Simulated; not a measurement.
Reactions of `CC1CC1Cl`.

Gas-phase electronic energies from the program, PBE0-D4/def2-TZVP geometries. CBS: MP2 limit from def2 TZ/QZ plus the TZ coupled-cluster correction, frozen cores. This one scheme is used for every species, atoms too. For atomizations the MP2-based limit and the directly extrapolated one differ by several kJ/mol either way, and by 10 to 25 for some Ge, Se and Sn compounds, so smaller differences from it don't rank the levels. No spin–orbit coupling; open shells (•) take unrestricted orbitals. Spin–orbit coupling would lower the free atoms: a little for C, Cl. Bonds to Br are less sure, by a few kJ/mol each and by 10 to 20 or more in all where they break to atoms, as the def2 sets lack core-valence functions. Scalar relativity is left out up to krypton. One conformer a species, not always the lowest.

| reaction | HF/CBS(def2) (kJ/mol) |
| --- | --- |
| `C[C@H]1C[C@@H]1Cl` + H₂ → `CC1CC1` + HCl | -98 |
| `C[C@H]1C[C@@H]1Cl` → `C=CCCCl` | -37 |
| `C[C@H]1C[C@@H]1Cl` → 4 C• + Cl• + 7 H• | 3519 |
| `C[C@H]1C[C@@H]1Cl` + SiH₄ → `[SiH3][C@H]1C[C@@H]1Cl` + CH₄ | -31 |
| `C[C@H]1C[C@@H]1Cl` + HBr → `C[C@H]1C[C@@H]1Br` + HCl | -4 |

(1) Give the CCSD(T)/CBS values in the same order. (Estimate.)

Largest T1 diagnostic: 0.011, for SiH₄.

Results:

(1) The program gave: -79, -26, 4715, -40, -9 kJ/mol.

Wall-clock times of runs on species here (2 to 12 atoms): PBE0-D4/def2-TZVP vibrational analysis (8 runs), 0.15 s to 3.2 min each; PBE0-D4/def2-TZVP relaxation (10 runs), 0.15 to 36 s each. They ran on 2 to 4 threads of various AMD EPYC, Arm Neoverse and Intel Xeon processors (where recorded). Some hosts were shared with other jobs. The program was a development build.
